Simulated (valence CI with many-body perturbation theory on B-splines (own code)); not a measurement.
**Lv¹⁰³⁺: calculated level list**

Computed by configuration interaction combined with many-body perturbation theory (CI+MBPT): three valence electrons over a frozen Dirac-Fock core [Ne], a basis of 11 s, 11 p, 10 d, 8 f, 5 g, 2 h functions for each j, with the one-electron correlation potential Σ1 (screened to all orders), the two-electron term Σ2, the three-electron term Σ3, Breit, model QED; selected single and double excitations, second order for the rest, scaled by the run's own slope (own B-spline code, finite nucleus).

No measured spectrum was set against this ion. As an estimate, large intervals hold to a few tenths of a per cent, small ones and those within an open d or f shell to about a per cent. The start configuration was taken from a lighter ion of the sequence.

Levels 91 to 135 of 167, with energies above the lowest level, (3s^2 3p1/2) J=1/2. "Leading %" is the weight of the configuration and term that name the level; weights of strongly mixed levels are sums over their largest components and can fall short. In the jj column 3d3/2^4 stands for four electrons in 3d with j = 3/2.

```
No.  Configuration  Term    J  E (eV)  Leading %      g              Leading jj
 91       3s 3p 4s   4P°  1/2   10380         84  2.327      3s 3p1/2 4s (99 %)
 92       3s 3p 4s   4P°  3/2   10406         57  1.512     3s 3p1/2 4s (100 %)
 93       3s 3p 4s   2P°  1/2   10433         95  0.686     3s 3p1/2 4s (100 %)
 94       3s 3p 4p    4D  1/2   10510         71  0.266  3s 3p1/2 4p1/2 (100 %)
 95       3s 3p 4p    4D  3/2   10536         38  1.066  3s 3p1/2 4p1/2 (100 %)
 96       3s 3p 4p    4P  1/2   10573         43  1.870  3s 3p1/2 4p1/2 (100 %)
 97         3p2 4s    4P  1/2   10764         44  1.971       3p1/2^2 4s (99 %)
 98         3p2 4p   2P°  1/2   10886         48  0.635    3p1/2^2 4p1/2 (99 %)
 99         3s2 4p   2P°  3/2   11745         99  1.313       3s^2 4p3/2 (99 %)
100            3p3   2P°  3/2   11860         50  1.293         3p3/2^3 (100 %)
101         3s2 4d    2D  3/2   11894         99  0.779       3s^2 4d3/2 (99 %)
102       3s 3p 4p    4P  3/2   12016         34  1.416  3s 3p1/2 4p3/2 (100 %)
103       3s 3p 4p    2D  5/2   12042         43  1.298   3s 3p1/2 4p3/2 (98 %)
104       3s 3p 4p    2D  3/2   12050         44  1.200  3s 3p1/2 4p3/2 (100 %)
105       3s 3p 4p    2P  1/2   12052         45  1.333  3s 3p1/2 4p3/2 (100 %)
106       3s 3p 4d   4F°  3/2   12163         54  0.710  3s 3p1/2 4d3/2 (100 %)
107         3s2 4d    2D  5/2   12172         98  1.183       3s^2 4d5/2 (98 %)
108       3s 3p 4d   2F°  5/2   12190         41  0.976   3s 3p1/2 4d3/2 (97 %)
109       3s 3p 4d   2D°  3/2   12196         29  0.983  3s 3p1/2 4d3/2 (100 %)
110       3s 3p 4d   4D°  1/2   12198         51  0.442  3s 3p1/2 4d3/2 (100 %)
111         3p2 3d    2D  3/2   12204         30  1.146   3p3/2^2 3d3/2 (100 %)
112         3p2 3d    2F  7/2   12217         40  1.068   3p3/2^2 3d3/2 (100 %)
113         3p2 3d    2F  5/2   12217         29  1.109   3p3/2^2 3d3/2 (100 %)
114         3p2 3d    4P  1/2   12219         53  1.791   3p3/2^2 3d3/2 (100 %)
115         3p2 3d    2D  3/2   12256         71  0.803   3p3/2^2 3d3/2 (100 %)
116         3s2 4f   2F°  5/2   12258         97  0.842       3s^2 4f5/2 (97 %)
117         3s2 4f   2F°  7/2   12374         98  1.125       3s^2 4f7/2 (98 %)
118         3p2 4p   2P°  3/2   12387         34  1.299    3p1/2^2 4p3/2 (92 %)
119       3s 3p 4d   4D°  5/2   12440         27  1.206  3s 3p1/2 4d5/2 (100 %)
120       3s 3p 4d   2F°  7/2   12470         43  1.209   3s 3p1/2 4d5/2 (99 %)
121       3s 3p 4d   2F°  5/2   12472         32  1.166  3s 3p1/2 4d5/2 (100 %)
122       3s 3p 4d   2P°  3/2   12479         36  1.153   3s 3p1/2 4d5/2 (93 %)
123       3s 3p 4f    4G  5/2   12521         59  0.735  3s 3p1/2 4f5/2 (100 %)
124         3p2 4d    2D  3/2   12530         25  0.751    3p1/2^2 4d3/2 (77 %)
125       3s 3p 4f    2G  7/2   12550         39  0.968  3s 3p1/2 4f5/2 (100 %)
126       3s 3p 4f    2F  5/2   12557         29  0.996  3s 3p1/2 4f5/2 (100 %)
127       3s 3p 4f    4F  3/2   12568         35  0.687   3s 3p1/2 4f5/2 (77 %)
128         3p 3d2   4F°  3/2   12576         29  0.880   3p3/2 3d3/2^2 (100 %)
129         3p 3d2   2G°  7/2   12586         36  0.995   3p3/2 3d3/2^2 (100 %)
130         3p 3d2   4F°  5/2   12587         31  0.956   3p3/2 3d3/2^2 (100 %)
131         3p 3d2   4D°  1/2   12590         69  0.220   3p3/2 3d3/2^2 (100 %)
132         3p 3d2   2P°  3/2   12638         41  1.289   3p3/2 3d3/2^2 (100 %)
133       3s 3p 4f    4D  7/2   12644         34  1.184  3s 3p1/2 4f7/2 (100 %)
134       3s 3p 4f    2G  9/2   12672         43  1.160  3s 3p1/2 4f7/2 (100 %)
135       3s 3p 4f    2G  7/2   12678         38  1.072  3s 3p1/2 4f7/2 (100 %)
```

A run of the calculation behind this needed 74 s on one thread of Arm Neoverse V1. The host was shared with other jobs, which can slow a run.
